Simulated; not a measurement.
Species: Hs IV. Configuration: [Hg] 5f14 6p5 6d4 7s1 7p1 (not the ground configuration).

Calculated with a radial shooting solver on a logarithmic mesh with Libxc functionals: scalar-relativistic Kohn-Sham, SCAN, spin-polarised, spherical densities, finite nucleus; open shells are filled with parallel spins first (spin-orbit coupling, left out, can overturn this in heavy ions); meta-GGA in the generalised Kohn-Sham scheme; Fermi nuclear charge, rms radius 5.97 fm (estimated from 0.836 A^(1/3) + 0.57 fm).

Energy parts (Ry):
part                        energy
total                  -85054.9117
kinetic                109250.1412
electron-nucleus      -223405.6002
Hartree                 30373.0745
exchange-correlation    -1272.5272

Orbitals (lengths in bohr, moments of r in powers of bohr; <r^-3> diverges for s and p1/2; r(max) is where P^2 peaks):
| orbital | occ. | eigenvalue (Ry) | r(max) | <r^2> | <r^-3> | <1/r> |
|---|---|---|---|---|---|---|
| 1s up | 1 | -12813.30 | 0.005801 | 0.0001598 | - | 170.6 |
| 1s down | 1 | -12813.29 | 0.005801 | 0.0001598 | - | 170.6 |
| 2s up | 1 | -2567.680 | 0.03680 | 0.002332 | - | 40.34 |
| 2s down | 1 | -2567.667 | 0.03680 | 0.002332 | - | 40.34 |
| 2p up | 3 | -1978.613 | 0.03346 | 0.002340 | 97520 | 29.85 |
| 2p down | 3 | -1978.597 | 0.03346 | 0.002340 | 97520 | 29.85 |
| 3s up | 1 | -684.1761 | 0.1059 | 0.01509 | - | 14.51 |
| 3s down | 1 | -684.1664 | 0.1059 | 0.01509 | - | 14.51 |
| 3p up | 3 | -525.7164 | 0.1132 | 0.01763 | 25280 | 11.66 |
| 3p down | 3 | -525.7061 | 0.1132 | 0.01763 | 25280 | 11.66 |
| 3d up | 5 | -421.5453 | 0.09364 | 0.01499 | 2336 | 10.55 |
| 3d down | 5 | -421.5310 | 0.09365 | 0.01499 | 2336 | 10.55 |
| 4s up | 1 | -193.7282 | 0.2348 | 0.06766 | - | 6.347 |
| 4s down | 1 | -193.7082 | 0.2348 | 0.06766 | - | 6.346 |
| 4p up | 3 | -142.2802 | 0.2594 | 0.08378 | 7218 | 5.275 |
| 4p down | 3 | -142.2649 | 0.2594 | 0.08378 | 7217 | 5.275 |
| 4d up | 5 | -102.4181 | 0.2621 | 0.09050 | 626.4 | 4.730 |
| 4d down | 5 | -102.3982 | 0.2621 | 0.09048 | 626.4 | 4.730 |
| 4f up | 7 | -64.36901 | 0.2222 | 0.08295 | 146.2 | 4.375 |
| 4f down | 7 | -64.34711 | 0.2222 | 0.08293 | 146.3 | 4.375 |
| 5s up | 1 | -50.23168 | 0.4709 | 0.2663 | - | 2.976 |
| 5s down | 1 | -50.19803 | 0.4709 | 0.2668 | - | 2.974 |
| 5p up | 3 | -33.39082 | 0.5350 | 0.3509 | 1981 | 2.477 |
| 5p down | 3 | -33.38493 | 0.5354 | 0.3514 | 1975 | 2.473 |
| 5d up | 5 | -19.12472 | 0.5895 | 0.4573 | 150.4 | 2.108 |
| 5d down | 5 | -19.11622 | 0.5901 | 0.4564 | 150.3 | 2.108 |
| 5f up | 7 | -6.06172 | 0.6682 | 0.7460 | 23.54 | 1.633 |
| 5f down | 7 | -5.98621 | 0.6665 | 0.7291 | 23.93 | 1.646 |
| 6s up | 1 | -10.52103 | 0.9560 | 1.172 | - | 1.314 |
| 6s down | 1 | -10.38228 | 0.9542 | 1.163 | - | 1.324 |
| 6p up | 3 | -6.29638 | 1.155 | 1.805 | 355.0 | 1.020 |
| 6p down | 2 | -6.07361 | 1.151 | 1.771 | 365.6 | 1.031 |
| 6d up | 4 | -2.94368 | 1.500 | 3.408 | 17.13 | 0.7296 |
| 7s up | 1 | -2.76417 | 2.123 | 5.901 | - | 0.5542 |
| 7p up | 1 | -1.83602 | 2.718 | 9.455 | 63.42 | 0.4307 |

The highest occupied level is 7p up at -24.980 eV. Summed over all electrons, <r^2> = 60.82 bohr^2, which gives a Langevin (diamagnetic) susceptibility term of -48.2 x 10^-6 cm^3/mol. The spin density at the nucleus is 1525 e/bohr^3 (1s -3, 2s 2, 3s 14, 4s 32, 5s 67, 6s -209, 7s 1621). The density falls to 0.001 e/bohr^3 at r = 4.12 bohr. The electron density at the nucleus is 2.819e+07 e/bohr^3 (large components only).

Empty levels of this run are not shown, since the potential may be unsettled where no density lies.

Time and hardware: the run behind this took 0.45 s on one thread (processor not recorded).
